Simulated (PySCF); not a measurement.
Someone meant to run PBE0/def2-SVP, IEF-PCM(water) run with PySCF on In (SMILES [In+]), charge +1, singlet (core potentials on In).

Here is a job for PySCF.
```python
from pyscf import gto, scf, dft, solvent

mol = gto.Mole()
mol.atom = '''
    In    0.00000000    0.00000000    0.00000000
'''
mol.basis = 'def2-svp'
mol.ecp = {'In': 'def2-svp'}
mol.charge = 1
mol.verbose = 4
mol.build()

mf = dft.RKS(mol)
mf.xc = 'pbe0'
mf = mf.PCM()
mf.with_solvent.method = 'IEF-PCM'
mf.with_solvent.eps = 'water'
mf.kernel()
```

Output, abridged:

```
DIIS = <class 'pyscf.scf.diis.CDIIS'>
diis_start_cycle = 1
diis_space = 8
diis_damp = 0
SCF conv_tol = 1e-09
SCF conv_tol_grad = None
SCF max_cycles = 50
direct_scf = True
direct_scf_tol = 1e-13
XC library pyscf.dft.libxc version 7.1.2
    S. Lehtola, C. Steigemann, M. J. T. Oliveira, and M. A. L. Marques,  SoftwareX 7, 1–5 (2018)
XC functionals = pbe0
    C. Adamo and V. Barone,  J. Chem. Phys. 110, 6158 (1999)
    M. Ernzerhof and G. E. Scuseria,  J. Chem. Phys. 110, 5029 (1999)
radial grids:
    Treutler-Ahlrichs [JCP 102, 346 (1995); DOI:10.1063/1.469408] (M4) radial grids

becke partition: Becke, JCP 88, 2547 (1988); DOI:10.1063/1.454033
pruning grids: <function nwchem_prune>
grids dens level: 3
symmetrized grids: False
atomic radii adjust function: <function treutler_atomic_radii_adjust>
small_rho_cutoff = 0
******** <class 'pyscf.solvent.pcm.PCM'> (In testing) ********

WARN: PCM is an experimental feature. It is still in testing.
Features and APIs may be changed in the future.

lebedev_order = 29 (302 grids per sphere)
eps = water
frozen = False
Set gradient conv threshold to 3.16228e-05
Initial guess from minao.
tot grids = 21880
Traceback (most recent call last):
  File "input.py", line 18, in <module>
  File "<string>", line 2, in kernel
  File "site-packages/pyscf/scf/hf.py", line 2099, in scf
  File "site-packages/pyscf/scf/hf.py", line 132, in kernel
  File "site-packages/pyscf/solvent/_attach_solvent.py", line 88, in get_veff
  File "site-packages/pyscf/solvent/ddcosmo.py", line 764, in kernel
  File "site-packages/pyscf/solvent/pcm.py", line 470, in _get_vind
  File "site-packages/pyscf/solvent/pcm.py", line 433, in build
TypeError: unsupported operand type(s) for -: 'str' and 'float'
```

**Question.** What went wrong, and how is it mended?

**Answer.** Eps was given the solvent's name. The program stops before any SCF cycle: `TypeError: unsupported operand type(s) for -: 'str' and 'float'`. Mend: 78.3553.
```diff
 mf.with_solvent.method = 'IEF-PCM'
-mf.with_solvent.eps = 'water'
+mf.with_solvent.eps = 78.3553
 mf.kernel()
```
The mended run converges to -190.01811 Eh.
